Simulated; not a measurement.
Reaction (ligand exchange at the Si–C bond): `C=C=C[SiH](C)F` + `BO` → `BO[SiH](C)F` + `C=C=C`

Program: an electronic-structure code. Geometries: PBE0-D4/def2-TZVP. ΔE: electronic, gas phase. CCSD(T)/CBS adds triple-zeta CCSD(T) − MP2 to the extrapolated MP2 energy (def2 sets, frozen cores). This one scheme is used for every species. DFT in def2-TZVPP. One conformer a species, not always the lowest.

```csv
level,ΔE (kcal/mol)
r2SCAN-D4,-19.7
ωB97X-V,-20.2
ωB97M-V,-20.1
MP2/def2-TZVPP,-19.6
SCS-MP2/def2-TZVPP,-20.8
MP2/def2-QZVPP,-19.8
SCS-MP2/def2-QZVPP,-21.0
CCSD/CBS(def2),-21.4
```

(1) What does CCSD(T)/CBS give? (Best estimate.)

Largest T1 diagnostic among the species: 0.014.

Answers

(1) The program gave: -20.5 kcal/mol. The listed levels differ from it by 0.8, 0.3, 0.4, 0.9, -0.3, 0.7, -0.5, -0.9 kcal/mol.

In def2-TZVPP, CCSD(T) changes the Hartree–Fock value by +5.1 kcal/mol (the triples alone add +0.9 kcal/mol) and MP2 changes it by +5.9 kcal/mol. From PBE to PBE0 (25 % exact exchange), in def2-TZVPP and without D4, ΔE moves by −1.3 kcal/mol. The D4 term adds +1.1 kcal/mol with B3LYP and +0.7 kcal/mol with PBE0; it sums over pairs of atoms, weighted by their polarisabilities, and B3LYP, whose exchange is more repulsive, gets the larger term.

B3LYP here is the variant with VWN-RPA as its local correlation; programs differ in this.

CCSD(T)/CBS has its own doubt, a few kJ/mol and more with outer-core shells, so smaller differences from it don't rank the levels.

Wall-clock times of runs on species here (5 to 13 atoms): PBE0-D4/def2-TZVPP single point (4 runs), 0.65 to 3.1 s each; wB97X-V/def2-TZVPP single point (4 runs), 2.2 to 8.5 s each; PBE0-D4/def2-TZVP relaxation (4 runs), 3.9 to 73 s each; CCSD(T)/def2-QZVPP single point (2 runs), 37 s to 1.9 min each. They ran on 2 to 4 threads of Arm Neoverse V1 or Arm Neoverse V2 (where recorded). Some hosts were shared, so the times are rough. The program was a development build.
